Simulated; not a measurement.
Two structures of C₂H₁₀BN, closed shell, reached by relaxing down either side of one saddle point (PBE0-D4/def2-TZVP). Energies are electronic, without zero-point energy. Program: an electronic-structure code. Basis: def2-TZVPP and def2-QZVPP. Cores are frozen in the correlated methods. Extrapolation: Hartree–Fock as exp(−7.88 √X), correlation as X^−2.97. First:

```json
{"atom": "B1", "x (Å)": "0.3724", "y (Å)": "-0.2950", "z (Å)": "0.0356"}
{"atom": "N2", "x (Å)": "1.2591", "y (Å)": "0.5782", "z (Å)": "0.6745"}
{"atom": "C3", "x (Å)": "-0.5832", "y (Å)": "-1.2040", "z (Å)": "0.9006"}
{"atom": "C4", "x (Å)": "0.3302", "y (Å)": "-0.3457", "z (Å)": "-1.5402"}
{"atom": "H5", "x (Å)": "-1.1635", "y (Å)": "2.2712", "z (Å)": "0.3632"}
{"atom": "H6", "x (Å)": "-1.8108", "y (Å)": "2.6258", "z (Å)": "0.2456"}
{"atom": "H7", "x (Å)": "1.3320", "y (Å)": "0.6534", "z (Å)": "1.6748"}
{"atom": "H8", "x (Å)": "1.8926", "y (Å)": "1.1802", "z (Å)": "0.1767"}
{"atom": "H9", "x (Å)": "-0.4390", "y (Å)": "-2.2618", "z (Å)": "0.6562"}
{"atom": "H10", "x (Å)": "-1.6313", "y (Å)": "-0.9865", "z (Å)": "0.6670"}
{"atom": "H11", "x (Å)": "-0.4540", "y (Å)": "-1.0906", "z (Å)": "1.9805"}
{"atom": "H12", "x (Å)": "0.5181", "y (Å)": "-1.3625", "z (Å)": "-1.9011"}
{"atom": "H13", "x (Å)": "1.0467", "y (Å)": "0.3197", "z (Å)": "-2.0298"}
{"atom": "H14", "x (Å)": "-0.6693", "y (Å)": "-0.0826", "z (Å)": "-1.9037"}
```

Second:

B1  (-0.367, 0.300, -0.076)
N2  (0.992, 0.904, 0.661)
C3  (-0.919, -0.854, 0.902)
C4  (0.112, -0.207, -1.527)
H5  (0.770, 1.265, 1.584)
H6  (-1.099, 1.279, -0.126)
H7  (1.694, 0.176, 0.766)
H8  (1.395, 1.656, 0.112)
H9  (-0.219, -1.694, 1.013)
H10  (-1.842, -1.280, 0.497)
H11  (-1.166, -0.501, 1.912)
H12  (0.837, -1.032, -1.476)
H13  (0.557, 0.580, -2.150)
H14  (-0.743, -0.591, -2.092)
(Å)

Which bonds change from the first to the second?

C₂H₈BN ([CH3][B]([CH3])[NH2]) + H₂ → C₂H₇B ([CH3][BH][CH3]) + NH₃ (still joined by a long B–N bond); bonds formed: B1–H6, N2–H5; bonds broken: H5–H6; bonds weakened to dative contacts: B1–N2.

Give the saddle point's structure and its height above each. (Judge from chemistry; the value comes from the calculation.)

Computed: 43.44 kcal/mol above the first and 36.67 kcal/mol above the second (CCSD(T) at an estimated basis limit (MP2 extrapolated from triple and quadruple zeta, plus CCSD(T) − MP2 in triple zeta)).
```csv
atom,x (Å),y (Å),z (Å)
B1,-0.1185,0.1510,0.0087
N2,1.1397,0.8087,0.7109
C3,-0.8412,-0.9437,0.9037
C4,0.0770,-0.0810,-1.5500
H5,-0.0264,1.4693,0.5067
H6,-0.9251,1.2878,0.1066
H7,1.3855,0.4862,1.6326
H8,1.9441,1.0110,0.1399
H9,-0.2398,-1.8611,0.9041
H10,-1.8291,-1.2094,0.5176
H11,-0.9700,-0.6414,1.9482
H12,0.7371,-0.9434,-1.7044
H13,0.5319,0.7706,-2.0668
H14,-0.8651,-0.3045,-2.0578
```

No T1 diagnostic of these runs exceeds 0.011.

Labels in which every atom is bracketed show which atoms are joined, not bond orders.

For scale, one of the runs: CCSD(T)/def2-TZVPP, 264 basis functions, launched by `dft run in.yaml --threads 4 --pin off --events-out ev --progress --plain --max-ram 9574MiB`. Time: 2.8 min of wall clock on 4 CPU threads of an Intel Xeon; the host was shared. Peak host memory: 6.8 GiB.
